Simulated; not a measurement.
Q: Ionisation of the francium ion Fr3+, [Hg] 6p4, to [Hg] 6p3 as the strength of local exchange is varied. All-electron calculation, scalar-relativistic Kohn-Sham, Slater X-alpha exchange (alpha = 2/3 is LDA exchange), no correlation, spin-polarised, spherical densities, point nucleus; open shells are filled with parallel spins first (spin-orbit coupling, left out, can overturn this in heavy ions). Program: a radial shooting solver on a logarithmic mesh with Libxc functionals.

| alpha | E(Fr3+) (hartree) | exchange (hartree) | IE (eV) | -e of the level emptied (eV) | <r> of it (bohr) |
|---|---|---|---|---|---|
| 0.663 | -24232.6949 | -403.2061 | 39.374 | 34.602 (6p) | 2.085 |
| 0.791 | -24311.2112 | -482.5862 | 41.073 | 36.337 (6p) | 2.047 |
| 0.933 | -24398.6088 | -571.2295 | 43.004 | 38.314 (6p) | 2.006 |
| 0.937 | -24401.0752 | -573.7353 | 43.059 | 38.370 (6p) | 2.005 |
| 0.951 | -24409.7094 | -582.5096 | 43.252 | 38.568 (6p) | 2.001 |
| 0.959 | -24414.6446 | -587.5261 | 43.362 | 38.681 (6p) | 1.999 |
| 1.008 | -24444.8940 | -618.2947 | 44.042 | 39.379 (6p) | 1.985 |
| ? | -24235.1447 | -405.6792 | 39.426 | 34.656 (6p) | 2.084 |

Which alpha was used in the last row?

A: alpha = 0.667. NIST Atomic Spectra Database: 39 +/- 1.7 eV (theoretical). The central value is not met in this range of alpha. Open shells are spherical and high-spin; term and fine-structure splittings are not resolved. Spin-orbit splitting is averaged out at the scalar-relativistic level.

Cost: 16 timed runs behind this took 0.41 to 0.42 s of wall time each (median 0.42 s), on one thread (processor not recorded).
